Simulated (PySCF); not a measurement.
**`C(=C=C=CF)=C(F)C(F)(F)F`, C6HF5**

Geometry:
```json
{"atom": "F1", "x (Å)": "4.309", "y (Å)": "0.542", "z (Å)": "-0.935"}
{"atom": "C2", "x (Å)": "3.521", "y (Å)": "0.509", "z (Å)": "0.126"}
{"atom": "C3", "x (Å)": "2.256", "y (Å)": "0.146", "z (Å)": "0.071"}
{"atom": "C4", "x (Å)": "1.023", "y (Å)": "-0.194", "z (Å)": "0.072"}
{"atom": "C5", "x (Å)": "-0.212", "y (Å)": "-0.530", "z (Å)": "0.071"}
{"atom": "C6", "x (Å)": "-1.492", "y (Å)": "-0.828", "z (Å)": "0.059"}
{"atom": "F7", "x (Å)": "-1.964", "y (Å)": "-2.056", "z (Å)": "0.232"}
{"atom": "C8", "x (Å)": "-2.603", "y (Å)": "0.172", "z (Å)": "-0.147"}
{"atom": "F9", "x (Å)": "-3.334", "y (Å)": "-0.155", "z (Å)": "-1.211"}
{"atom": "F10", "x (Å)": "-3.415", "y (Å)": "0.188", "z (Å)": "0.910"}
{"atom": "F11", "x (Å)": "-2.117", "y (Å)": "1.392", "z (Å)": "-0.325"}
{"atom": "H12", "x (Å)": "4.027", "y (Å)": "0.814", "z (Å)": "1.050"}
```

Method used: TDDFT CAM-B3LYP/aug-cc-pVDZ circular dichroism and optical rotation, one conformer, IEF-PCM benzene (non-equilibrium linear response, no local-field factor) (PySCF). Geometry: PBE0-D3(BJ)/def2-SVP.

No stereocentre is labelled: unless the shape is locked (an allene, a helicene, a hindered biaryl), the mirror image is equally populated and a measured rotation or CD is zero.

Draw the ECD and absorption spectra from the lowest 12 states, each a Gaussian of half-width 0.3 eV at 1/e height.


```
E (eV)  λ (nm)  Δε (L mol⁻¹ cm⁻¹)  ε (L mol⁻¹ cm⁻¹)
  3.06     405              -0.01              0.98
  3.21     386              -0.05              4.09
  3.36     369              -0.14              10.5
  3.51     353              -0.26              17.3
  3.66     338              -0.35              19.4
  3.81     325              -0.37              16.2
  3.96     313              -0.29              10.7
  4.11     301              -0.16              6.82
  4.26     291              -0.05              11.6
  4.41     281              -0.01              33.9
  4.56     272               0.00              69.3
  4.71     263              +0.01               106
  4.86     255               0.00               386
  5.01     247              -0.03              2940
  5.16     240              -0.16             16000
  5.31     233              -0.53             53000
  5.46     227              -1.06            107000
  5.61     221              -1.30            131000
  5.76     215              -0.96             97000
  5.91     210              -0.41             43700
  6.06     204              +0.01             11900
  6.21     200              +0.42              2010
  6.36     195              +0.87               304
  6.51     190              +1.04               198
  6.66     186              +0.83               247
  6.81     182              +0.64               267
  6.96     178              +0.47               327
  7.11     174              +0.03               825
  7.26     171              -0.59              2480
  7.41     167              -0.65              5290
```
Δε uses R in velocity form, ε uses f in length form. Only the states computed contribute, so the short-wavelength end is incomplete.

The PySCF run behind this (12 atoms in its input) took 2.1 min (wall time) on one thread of Intel Xeon Platinum 8488C, with a peak memory of 1.3 GiB. The host was shared with other jobs, which can slow a run.
